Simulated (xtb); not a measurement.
C3H9O2 (SMILES CC(O)C[OH2+]), charge +1, singlet, at a GFN2-xTB geometry; GFN2-xTB with ALPB(water) run with xtb.

Starting point, a job that works:

The xtb input:
```
$ xtb mol.xyz --gfn 2 --chrg 1 --uhf 0 --alpb water --json

# file mol.xyz
14

C      1.90256653     0.13273951     0.22931323
C      0.49582885     0.33006446    -0.30342228
O     -0.31372959     1.12733899     0.57664253
C     -0.28997026    -0.99773531    -0.37170092
O     -1.68739764    -0.60981735    -0.24032343
H      2.44780409     1.07243547     0.22405553
H      1.87290621    -0.24272709     1.24880984
H      2.43889837    -0.57506465    -0.39490858
H      0.52050449     0.79741032    -1.29492390
H     -0.08468147     2.06137258     0.51216333
H     -0.15407281    -1.50754515    -1.32500202
H      0.00636017    -1.65370747     0.44833871
H     -1.50165895     0.33613819     0.23410841
H     -2.18759284    -1.21889740     0.33166565
```

It converges to -18.78604 Eh.

Edit:
```diff
-$ xtb mol.xyz --gfn 2 --chrg 1 --uhf 0 --alpb water --json
+$ xtb mol.xyz --gfn 2 --chrg 1 --uhf 1 --alpb water --json
```

Task: What happens when this is run?

Result: --uhf was given the multiplicity, not the number of unpaired electrons. The program accepts it and gives the same energy as the correct input, -18.78604 Eh, so here the slip does no harm.

Edit:
```diff
-$ xtb mol.xyz --gfn 2 --chrg 1 --uhf 0 --alpb water --json
+$ xtb mol.xyz --gfn 2 --alpb water --json
+# file .CHRG
+2
+
```

Task: What happens when this is run?

Result: A .CHRG file left from another job sets the charge, as no --chrg was typed. The run ends without an error, but with the wrong result: -18.32435 Eh against -18.78604 Eh for the correct input (289.7 kcal/mol). Signs: gap 10.17 eV in place of 9.92 eV; gradient norm 0.094 Eh/bohr in place of 0.018 Eh/bohr.

Edit:
```diff
 # file mol.xyz
-14
+15
+C     1.90256653    0.13273951    0.22931323
```

Task: What happens when this is run?

Result: The line of atom 1 was pasted twice. The program stops before any SCF cycle: `-1- Found *very* short distance of  0.000E+00 for C1-C2`.

Edit:
```diff
-$ xtb mol.xyz --gfn 2 --chrg 1 --uhf 0 --alpb water --json
+$ xtb mol.xyz --gfn 2 --chrg 1 --uhf 0 --alpb tolune --json
```

Task: Predict the outcome of the edited job.

Result: The solvent name is misspelt. The program stops before any SCF cycle: `-1- solv_model_loadInternalParam: solvent: 'tolune' is not parametrized`.
